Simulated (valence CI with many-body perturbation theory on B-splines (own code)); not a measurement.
## Bh⁹²⁺: E2, M1 decay

Computed by relativistic CI+MBPT: five valence electrons over a frozen Dirac-Fock core [Ne], a basis of 11 s, 11 p, 10 d, 8 f, 5 g, 2 h functions for each j, with the one-electron correlation potential Σ1, the two-electron term Σ2, the three-electron term Σ3, Breit, model QED; selected CI, second order for the rest, scaled by the run's own slope (own B-spline code, finite nucleus).

No measured spectrum was set against this ion. As an estimate, large intervals hold to a few tenths of a per cent, small ones and those within an open d or f shell to about a per cent. Among the levels kept, up to 3900 cm⁻¹ of a level comes from second order outside the variational space, and about a tenth of that is noise between levels of different J, which matters for small intervals.

Lines 1 to 50 of 56 in falling wavelength, among levels below 441.56 Ry, chosen from the decays that carry over 1 % of a level's rate. Wavelengths and rates use the calculated energies. Electric multipoles are in the length gauge, E1 and E2 with the static RPA response of the core. Weak lines are less certain than strong ones. Lines between different terms over intervals too small for the method are left out, as are lines whose strength nearly cancels.

Levels are named by their leading jj configuration (3d3/2^4 stands for four electrons in 3d with j = 3/2), which in mixed levels can hold well under half, so a name can repeat and another be missing. Letters in brackets count levels of one name in rising energy.

| λ vac (Å) | Upper | Lower | Type | A (s⁻¹) | Branch % |
| --- | --- | --- | --- | --- | --- |
| 27.93 | (3s^2 3p1/2 3p3/2 3d5/2) J=9/2 | (3s^2 3p1/2 3p3/2 3d3/2) J=7/2 | M1 | 4.88e+08 | 7.0 |
| 5.511 | (3s^2 3p3/2^2 3d5/2) J=7/2 | (3s^2 3p1/2 3p3/2 3d5/2) J=7/2 [b] | M1 | 8.57e+09 | 3.2 |
| 5.509 | (3s^2 3p1/2 3p3/2 3d5/2) J=7/2 [a] | (3s^2 3p1/2^2 3d5/2) J=5/2 | M1 | 5.67e+10 | 87.2 |
| 5.509 | (3s^2 3p1/2 3p3/2 3d5/2) J=7/2 [a] | (3s^2 3p1/2^2 3d5/2) J=5/2 | E2 | 8.46e+08 | 1.3 |
| 5.507 | (3s^2 3p3/2^2 3d5/2) J=9/2 | (3s^2 3p1/2 3p3/2 3d5/2) J=7/2 [b] | M1 | 2.79e+10 | 11.2 |
| 5.490 | (3s^2 3p3/2^2 3d5/2) J=9/2 | (3s^2 3p1/2 3p3/2 3d5/2) J=5/2 [b] | E2 | 3.01e+09 | 1.2 |
| 5.465 | (3s^2 3p1/2 3p3/2 3d5/2) J=9/2 | (3s^2 3p1/2^2 3d5/2) J=5/2 | E2 | 6.45e+09 | 92.7 |
| 5.456 | (3s^2 3p1/2 3p3/2 3d3/2) J=5/2 [a] | (3s^2 3p1/2^2 3d3/2) J=3/2 | M1 | 3.20e+10 | 33.0 |
| 5.456 | (3s^2 3p1/2 3p3/2 3d3/2) J=5/2 [a] | (3s^2 3p1/2^2 3d3/2) J=3/2 | E2 | 3.10e+09 | 3.2 |
| 5.454 | (3s^2 3p1/2 3p3/2 3d5/2) J=3/2 [a] | (3s^2 3p1/2^2 3d5/2) J=5/2 | M1 | 3.38e+10 | 1.7 |
| 5.441 | (3s^2 3p1/2 3p3/2 3d5/2) J=5/2 [a] | (3s^2 3p1/2^2 3d5/2) J=5/2 | M1 | 3.61e+10 | 2.1 |
| 5.438 | (3s^2 3p3/2^2 3d5/2) J=7/2 | (3s^2 3p1/2 3p3/2 3d5/2) J=5/2 [a] | M1 | 4.68e+10 | 17.4 |
| 5.436 | (3s^2 3p1/2 3p3/2^2) J=3/2 | (3s^2 3p1/2^2 3p3/2) J=3/2 | M1 | 9.71e+10 | 96.5 |
| 5.436 | (3s^2 3p1/2 3p3/2^2) J=3/2 | (3s^2 3p1/2^2 3p3/2) J=3/2 | E2 | 3.46e+09 | 3.4 |
| 5.434 | (3s^2 3p3/2^2 3d5/2) J=5/2 [a] | (3s^2 3p1/2 3p3/2 3d5/2) J=1/2 | E2 | 3.19e+09 | 1.4 |
| 5.426 | (3s^2 3p3/2^2 3d5/2) J=5/2 [a] | (3s^2 3p1/2 3p3/2 3d5/2) J=3/2 [b] | M1 | 3.50e+10 | 15.0 |
| 5.426 | (3s^2 3p3/2^2 3d5/2) J=5/2 [a] | (3s^2 3p1/2 3p3/2 3d5/2) J=3/2 [b] | E2 | 3.25e+09 | 1.4 |
| 5.425 | (3s^2 3p3/2^2 3d5/2) J=7/2 | (3s^2 3p1/2 3p3/2 3d5/2) J=3/2 [a] | E2 | 4.52e+09 | 1.7 |
| 5.421 | (3s^2 3p3/2^3) J=3/2 | (3s^2 3p1/2 3p3/2^2) J=1/2 | M1 | 2.43e+10 | 5.5 |
| 5.415 | (3s^2 3p1/2 3p3/2 3d3/2) J=7/2 | (3s^2 3p1/2^2 3d3/2) J=3/2 | E2 | 7.26e+09 | 50.5 |
| 5.415 | (3s^2 3p3/2^2 3d5/2) J=7/2 | (3s^2 3p1/2 3p3/2 3d5/2) J=9/2 | M1 | 1.14e+10 | 4.2 |
| 5.415 | (3s^2 3p3/2^2 3d5/2) J=7/2 | (3s^2 3p1/2 3p3/2 3d5/2) J=9/2 | E2 | 5.75e+09 | 2.1 |
| 5.411 | (3s^2 3p3/2^2 3d5/2) J=9/2 | (3s^2 3p1/2 3p3/2 3d5/2) J=9/2 | M1 | 4.00e+10 | 16.1 |
| 5.411 | (3s^2 3p3/2^2 3d5/2) J=9/2 | (3s^2 3p1/2 3p3/2 3d5/2) J=9/2 | E2 | 6.44e+09 | 2.6 |
| 5.398 | (3s^2 3p1/2 3p3/2^2) J=5/2 | (3s^2 3p1/2^2 3p3/2) J=3/2 | M1 | 1.62e+10 | 24.5 |
| 5.398 | (3s^2 3p1/2 3p3/2^2) J=5/2 | (3s^2 3p1/2^2 3p3/2) J=3/2 | E2 | 1.22e+10 | 18.5 |
| 5.377 | (3s^2 3p3/2^2 3d5/2) J=1/2 | (3s^2 3p1/2 3p3/2 3d5/2) J=3/2 [a] | M1 | 8.77e+10 | 5.7 |
| 5.372 | (3s^2 3p3/2^2 3d5/2) J=7/2 | (3s^2 3p1/2 3p3/2 3d5/2) J=7/2 [a] | M1 | 3.10e+10 | 11.6 |
| 5.368 | (3s^2 3p3/2^2 3d5/2) J=9/2 | (3s^2 3p1/2 3p3/2 3d5/2) J=7/2 [a] | M1 | 3.04e+10 | 12.2 |
| 5.368 | (3s^2 3p3/2^2 3d5/2) J=9/2 | (3s^2 3p1/2 3p3/2 3d5/2) J=7/2 [a] | E2 | 5.36e+09 | 2.2 |
| 5.360 | (3s^2 3p3/2^3) J=3/2 | (3s^2 3p1/2 3p3/2^2) J=5/2 | M1 | 2.51e+10 | 5.7 |
| 5.360 | (3s^2 3p3/2^3) J=3/2 | (3s^2 3p1/2 3p3/2^2) J=5/2 | E2 | 1.90e+10 | 4.3 |
| 5.338 | (3s^2 3p1/2 3p3/2^2) J=1/2 | (3s^2 3p1/2^2 3p3/2) J=3/2 | M1 | 5.02e+10 | 79.5 |
| 5.338 | (3s^2 3p1/2 3p3/2^2) J=1/2 | (3s^2 3p1/2^2 3p3/2) J=3/2 | E2 | 9.16e+09 | 14.5 |
| 5.335 | (3s^2 3p1/2 3p3/2 3d5/2) J=3/2 [b] | (3s^2 3p1/2^2 3d5/2) J=5/2 | M1 | 3.14e+10 | 1.1 |
| 5.324 | (3s^2 3p3/2^3) J=3/2 | (3s^2 3p1/2 3p3/2^2) J=3/2 | M1 | 1.00e+11 | 22.8 |
| 5.321 | (3s^2 3p3/2^2 3d5/2) J=5/2 [a] | (3s^2 3p1/2 3p3/2 3d5/2) J=5/2 [a] | M1 | 6.46e+09 | 2.8 |
| 5.308 | (3s^2 3p3/2^2 3d5/2) J=5/2 [a] | (3s^2 3p1/2 3p3/2 3d5/2) J=3/2 [a] | M1 | 7.86e+09 | 3.4 |
| 5.298 | (3s^2 3p3/2^2 3d5/2) J=5/2 [a] | (3s^2 3p1/2 3p3/2 3d5/2) J=9/2 | E2 | 8.66e+09 | 3.7 |
| 5.257 | (3s^2 3p3/2^2 3d5/2) J=5/2 [a] | (3s^2 3p1/2 3p3/2 3d5/2) J=7/2 [a] | M1 | 5.22e+10 | 22.3 |
| 4.173 | (3s 3p1/2^2 3p3/2 3d3/2) J=5/2 [a] | (3s^2 3p1/2^2 3p3/2) J=3/2 | E2 | 1.21e+10 | 2.7 |
| 4.156 | (3s 3p1/2^2 3d3/2^2) J=3/2 | (3s^2 3p1/2^2 3d3/2) J=3/2 | E2 | 1.06e+10 | 5.1 |
| 4.147 | (3s 3p1/2^2 3p3/2 3d3/2) J=7/2 | (3s^2 3p1/2^2 3p3/2) J=3/2 | E2 | 1.96e+10 | 6.6 |
| 4.133 | (3s 3p1/2^2 3d3/2^2) J=5/2 | (3s^2 3p1/2^2 3d3/2) J=3/2 | E2 | 3.99e+10 | 12.9 |
| 4.083 | (3s 3p1/2^2 3d3/2^2) J=1/2 | (3s^2 3p1/2^2 3d3/2) J=3/2 | E2 | 2.96e+10 | 12.0 |
| 3.593 | (3s 3p1/2^2 3p3/2 3d5/2) J=7/2 [a] | (3s^2 3p1/2^2 3p3/2) J=3/2 | E2 | 3.91e+10 | 1.0 |
| 3.585 | (3s 3p1/2^2 3p3/2 3d5/2) J=3/2 [a] | (3s^2 3p1/2^2 3p3/2) J=3/2 | E2 | 7.52e+10 | 1.0 |
| 3.568 | (3s 3p1/2^2 3d3/2 3d5/2) J=5/2 [b] | (3s^2 3p1/2^2 3d3/2) J=3/2 | E2 | 6.30e+10 | 2.4 |
| 3.566 | (3s 3p1/2^2 3d5/2^2) J=7/2 | (3s^2 3p1/2^2 3d5/2) J=5/2 | E2 | 1.31e+11 | 2.8 |
| 3.560 | (3s 3p1/2^2 3d3/2 3d5/2) J=7/2 [b] | (3s^2 3p1/2^2 3d3/2) J=3/2 | E2 | 7.53e+10 | 2.9 |

Run time: the run behind this needed 2.5 min (wall time) on one thread of Arm Neoverse V1. The host was shared, so the time is rough.
